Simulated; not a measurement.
Saddle point of CH5BFNS, closed shell (CH₅BFNS ([CH3][NH][B]([F])[SH]) → CH₃BFN ([CH3][N][B][F]) + H₂S; bonds formed: S2–H5; bonds broken: B1–S2, N3–H5), PBE0-D4/def2-TZVP structure:

B1  (-0.765, -0.118, -0.564)
S2  (-0.024, -0.738, -2.356)
N3  (0.306, -0.140, 0.220)
C4  (0.334, 0.175, 1.623)
H5  (1.016, -0.552, -1.443)
F6  (-2.074, 0.137, -0.569)
H7  (0.118, 0.455, -2.965)
H8  (0.727, -0.672, 2.197)
H9  (-0.646, 0.435, 2.046)
H10  (1.007, 1.019, 1.812)
(Å)

Energies are electronic, without zero-point energy. Barriers and step energies count from the start structure reached by relaxing down the imaginary mode; all methods use the PBE0-D4 structures, on which another method's saddle can fall below an end. Computed with an electronic-structure code (basis: def2-TZVPP, with def2-QZVPP for the basis limit); correlated methods freeze the cores. B3LYP uses VWN-RPA correlation. Extrapolation: Hartree–Fock as exp(−7.88 √X), correlation as X^−2.97.

```csv
method,barrier (kJ/mol),step energy (kJ/mol)
SPW92,?,256.9
PBE-D4,257.8,232.3
BLYP-D4,259.7,209.7
r2SCAN-D4,277.8,244.7
B97M-V,287.2,237.1
PBE0-D4,282.3,246.6
B3LYP-D4,280.3,223.8
r2SCAN0-D4,293.8,252.7
BHLYP-D4,306.9,239.4
CAM-B3LYP-D4,292.2,233.2
wB97X-V,295.1,245.0
wB97M-V,?,236.8
B2PLYP,284.4,226.9
PBE-QIDH,294.6,251.8
RPA on PBE,282.8,230.6
HF,339.6,235.0
MP2,?,234.5
CCSD,299.7,236.2
CCSD(T),288.8,235.7
```

(1) Fill in the withheld barriers. (Judge from chemistry; the value comes from the calculation.)

T1 diagnostic: at most 0.014.

Answers

(1) By the calculation: wB97M-V 288.2; MP2 285.8; SPW92 256.8 kJ/mol. Each is the energy of the saddle less that of the start structure, by the same method.

For comparison, the barrier by CCSD(T) at an estimated basis limit (MP2 extrapolated from triple and quadruple zeta, plus CCSD(T) − MP2 in triple zeta) is 288.1 kJ/mol.

Labels in which every atom is bracketed show which atoms are joined, not bond orders.

For scale, one of the runs: CCSD(T)/def2-TZVPP, 236 basis functions, launched by `dft run in.yaml --threads 4 --pin off --events-out ev --progress --plain --max-ram 9574MiB`. Hardware: 4 CPU threads of an Arm Neoverse V1, shared host. Wall time 110 s; peak host memory 4.5 GiB.
